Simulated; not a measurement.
Results of a calculation; reference values are marked as such.
Correlation energies from several functionals, in hartree. Species: Ba [Xe] 6s2; Th4+ [Rn]; Fe25+ 1s1; Tc [Kr] 4d5 5s2; Fe3+ [Ar] 3d5. Code: a radial shooting solver on a logarithmic mesh with Libxc functionals. Model: non-relativistic Kohn-Sham, exchange-only PBE, spin-polarised, spherical densities, point nucleus. Every spin shell is full or empty, so the densities are truly spherical. Functionals are evaluated on that one density, not self-consistently.

functional       Ba     Th4+       Fe25+       Tc      Fe3+
PW92        -5.3538  -9.2438   -0.063445  -3.9336   -2.0219
PZ          -5.3548  -9.2553   -0.064206  -3.9260   -2.0099
Wigner      -2.9682  -4.6797           0  -2.1778   -1.1356
Chachiyo    -5.2855  -9.1487   -0.063153  -3.8745   -1.9830
PBEsol      -3.3998  -6.0957  -0.0086600  -2.4407   -1.1797
LYP         -2.8308  -4.7580           0  -2.0760   -1.0523
P86         -3.4201  -6.1291   -0.034629  -2.4413   -1.1605
PW91        -3.2462  -5.8523   -0.010686  -2.3218   -1.1214
OP (B88)    -2.7439  -4.6802           0  -2.0002   -1.0187
TPSS        -3.0088  -5.4503           0  -2.1444   -1.0290
revTPSS     -3.0469  -5.4922           0  -2.1751   -1.0458
SCAN        -3.0146  -5.4763           0  -2.1576   -1.0181
r2SCAN      -3.0337  -5.4977           0  -2.1747   -1.0255
B95         -3.6853  -6.8350           0  -2.5921   -1.2251
Tao-Mo      -2.9075  -5.3371           0  -2.0600  -0.96779

Time and hardware: 5 timed runs behind this took 0.07 to 0.42 s of wall time each (median 0.3 s), on one thread (processor not recorded).
